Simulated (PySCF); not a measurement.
## Removal energies of Es⁶³⁺ from EOM-IP-GCCSD

Reference: closed-shell Es⁶³⁺, [Kr]; one electron is removed. Calculated with PySCF 2.14, two-component X2C-1e with screened spin-orbit coupling, an even-tempered Gaussian basis (18 s from 5 bohr⁻², ratio 2.6; 16 p from 6.5 bohr⁻², ratio 2.6; 11 d from 6.5 bohr⁻², ratio 2.6; 5 f from 6.7 bohr⁻², ratio 2.8); frozen [Ar] 3d10; the 112 highest virtual spinors dropped; of the others 74 kept and the rest restored at second order. No Breit or QED terms. Binding energies in eV.

```json
{"level": "4p1/2", "Koopmans": "4916.1"}
{"level": "4p3/2", "Koopmans": "4456.5"}
```

(1) How does correlation move these levels?

For comparison, the ionisation energy of Es⁶³⁺ is 4456 ± 19 eV (theoretical estimate listed by NIST; NIST Atomic Spectra Database, ionization energies).

## Answers

(1) 4p1/2: second order 4915.8, EOM-CCSD 4915.6; 4p3/2: second order 4457.8, EOM-CCSD 4457.9.

Time and hardware: the PySCF run behind this needed 2.2 s on one thread of Arm Neoverse V2. The host was shared with other jobs, which can slow a run. Work shared with other runs, such as the integrals, isn't counted.
